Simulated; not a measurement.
Reactions of CH₄MgO (`[CH3][Mg][OH]`).

Computed with an electronic-structure code on PBE0-D4/def2-TZVP structures; ΔE is electronic, products minus reactants. CCSD(T)/CBS is the MP2 limit (def2-TZVPP, def2-QZVPP) plus CCSD(T) − MP2 in def2-TZVPP, frozen cores. This one scheme is used for every species. Double bonds are as drawn, so ΔE can hold a change between cis and trans. Functionals use def2-TZVPP. For Ge, Mg outer-core shells are correlated without core-valence functions, which leaves a few kJ/mol of doubt a bond. Scalar relativity is left out up to krypton. One conformer a species, not always the lowest.

```tsv
reaction	r2SCAN-D4 (eV)	CCSD(T)/CBS(def2) (eV)
`[CH3][Mg][OH]` + `F/C=[CH]/[GeH3]` → `C/[C]([GeH3])=C\F` + `[OH][MgH]`	0.21	0.26
`[CH3][Mg][OH]` + dimethylamine → `C[N](C)[Mg][OH]` + CH₄	-0.61	-0.59
`[CH3][Mg][OH]` + `B[Si](O)(O)F` → `B[Si](O)(F)OC` + `[OH][MgH]`	0.87	0.94
`[CH3][Mg][OH]` + H–F → `[OH][Mg][F]` + CH₄	-2.07	-1.96
```

Largest T1 diagnostic: 0.012, for `F/C=[CH]/[GeH3]`.

Wall times of runs on species here: CCSD(T)/def2-TZVPP single point (11 runs), 0.25 s to 15 min each. They ran on 2 to 4 threads of Arm Neoverse V1 or Arm Neoverse V2 (where recorded). Some shared hosts; development build.
